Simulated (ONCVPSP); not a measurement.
## Building the ONCV potential for sulfur (S) (Wu-Cohen, scalar-relativistic).

Input for ONCVPSP 4.0.1:

```
# ATOM AND REFERENCE CONFIGURATION
# atsym  z   nc   nv     iexc    psfile
  S 16.00    3    2  -118130      upf
#
#   n    l    f
    1    0    2.00
    2    0    2.00
    2    1    6.00
    3    0    2.00
    3    1    4.00
#
# PSEUDOPOTENTIAL AND OPTIMIZATION
# lmax
    2
#
#   l,   rc,      ep,       ncon, nbas, qcut
    0    1.10    0.00    4    9    4.60
    1    1.35    0.00    4    8    7.40
    2    1.35    0.26    5    9    7.30
#
# LOCAL POTENTIAL
# lloc, lpopt,  rc(5),   dvloc0
    4    5    1.05   -1.00
#
# VANDERBILT-KLEINMAN-BYLANDER PROJECTORs
# l, nproj, debl
    0    1    2.50
    1    2    1.40
    2    2    2.80
#
# MODEL CORE CHARGE
# icmod, fcfact, rcfact
    3    3.00    1.35
#
# LOG DERIVATIVE ANALYSIS
# epsh1, epsh2, depsh
   -2.00    5.00    0.02
#
# OUTPUT GRID
# rlmax, drl
    6.00    0.01
#
# TEST CONFIGURATIONS
# ncnf
    4
# nvcnf
#   n    l    f
    2
    3    0    2.00
    3    1    3.00
#
    2
    3    0    2.00
    3    1    2.00
#
    2
    3    0    2.00
    3    1    1.00
#
    2
    3    0    1.00
    3    1    5.00
#
```

Command:

```bash
oncvpsp.x < S.dat > S.out
```

Output (shortened: citation, most of the input echo, consistency checks and plot data are left out):

```
ONCVPSP  (Optimized Norm-Conservinng Vanderbilt PSeudopotential)
scalar-relativistic version 4.0.1

#   n    l    f        energy (Ha)
    1    0    2.00    -8.8363841E+01
    2    0    2.00    -7.7682814E+00
    2    1    6.00    -5.7510928E+00
    3    0    2.00    -6.3234793E-01
    3    1    4.00    -2.5655986E-01

Reference configufation results
  iterations    23
  all-electron total energy (Ha)   -3.98783110D+02

Begin loop to  construct optimized pseudo wave functions
and semi-local pseudopoentials for all angular momenta

Calculating optimized projector #   1

 for l=   0

    Fraction of norm inside rc  0.164143
    Optimizing pswf for qcut=   4.62 a_B^-1,  ecut=  10.67 Ha

optimize: ERROR ps0norm > uunorm, code will stop
```

The run stopped because the continuity conditions at rc already need more norm inside rc than the all-electron wave has, so norm conservation cannot be met.

The run took about 0.29 s on one core of a shared server CPU.
